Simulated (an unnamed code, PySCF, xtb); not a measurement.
Reaction 2 R1 → P1, each structure at its B3LYP-D3(BJ)/def2-SVP stationary point, reached from a drawn start (curvature not checked).
R1: Br3Ga (SMILES [Br][Ga]([Br])[Br]), charge 0, multiplicity 1.
P1, Br6Ga2 (SMILES [Br][Ga-]1([Br])[Br+][Ga-]([Br])([Br])[Br+]1) (charge 0, multiplicity 1, Z-matrix in Å and degrees):
```
Ga
Br 1 2.2888
Br 1 2.2888 2 123.45
Br 1 2.5052 2 109.09 3 130.07
Br 1 2.5052 2 109.09 4 99.89
Ga 5 2.5052 1 87.34 2 -111.36
Br 6 2.2888 5 109.10 1 -111.15
Br 6 2.2888 7 123.45 4 -130.05
```

P less R. No zero-point or thermal terms; no spin–orbit coupling.

Correlated levels freeze the cores. In cc and def2 sets filled d and f shells under p-block atoms count as core. CBS(a, b) extrapolates the correlation energy as X⁻³ and adds the Hartree–Fock energy of set b.

Codes used: unnamed code (Gaussian basis) for Hartree–Fock, density functionals and correlated methods; PySCF for the D3/D4 terms; xtb for the GFN methods. All values are computed, each at the level named.

| level | reaction energy (kcal/mol) |
|---|---|
| GFN1-xTB | -22.63 |
| PBE/def2-TZVPP | -17.06 |
| BLYP-D3(BJ)/def2-TZVPP | -21.10 |
| B3LYP/def2-TZVPP | -11.77 |
| B3LYP-D3(BJ)/def2-TZVPP | -22.15 |
| wB97X-V/def2-TZVPP | -22.04 |
| MP2/cc-pVTZ | -23.33 |
| MP2/cc-pVQZ | ? |
| MP2/CBS(cc-pVTZ, cc-pVQZ) | ? |

Task: Complete the blanks.

Result: 
- MP2/cc-pVQZ, reaction energy (kcal/mol): -24.25
- MP2/CBS(cc-pVTZ, cc-pVQZ), reaction energy (kcal/mol): -25.10

The unnamed code is a quantum-chemistry and plane-wave program.
